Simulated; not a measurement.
# Worked example: GeH2F2 + C2HF2Ge → GeH2F + C2HF3Ge

Species: GeH2F2 (difluorogermane) `[F][GeH2][F]`, singlet; C2HF2Ge `C#[C][Ge]([F])[F]`, doublet; GeH2F `[F][GeH2]`, doublet; C2HF3Ge `C#[C][Ge]([F])([F])[F]`, singlet. A radical takes F: the energy is the difference in strength between two Ge–F bonds in different surroundings.

Shapes, held fixed at every level: PBE0-D4/def2-TZVP. Programs: an electronic-structure code. The zero-point and thermal change to 298 K, harmonic and unscaled (PBE0-D4/def2-TZVP), is -2.3 kJ/mol.

At CCSD(T)/def2-TZVPP; 1 Eh = 2625.50 kJ/mol:

| species | energy (Eh) |
| --- | --- |
| GeH2F2 | -2276.361072 |
| C2HF2Ge | -2351.731728 |
| GeH2F | -2176.525712 |
| C2HF3Ge | -2451.567901 |

Work out ΔH(298 K) of the reaction at this level.


1. Products less reactants: (-2176.525712) + (-2451.567901) − [(-2276.361072) + (-2351.731728)] = -0.000813 Eh = -2.1 kJ/mol.
2. With the thermal change: -2.1 + (-2.3) = -4.4 kJ/mol.

Other levels give -3.2 (MP2/def2-TZVPP) to +9.6 kJ/mol (PBE-D4/def2-TZVPP). No measured value is set beside it here. Open shells run unrestricted. Relativity is left out for Ge. Outer-core shells of Ge are correlated in most correlated rows, in sets that cover them unevenly.

Cost: 28 timed runs behind this (inputs of 4 to 7 atoms) took 1.4 s to 3.3 min of wall time each (median 4.2 s), on 2 to 4 threads of Arm Neoverse V1 (where recorded). Some hosts were shared, and the program was a development build.
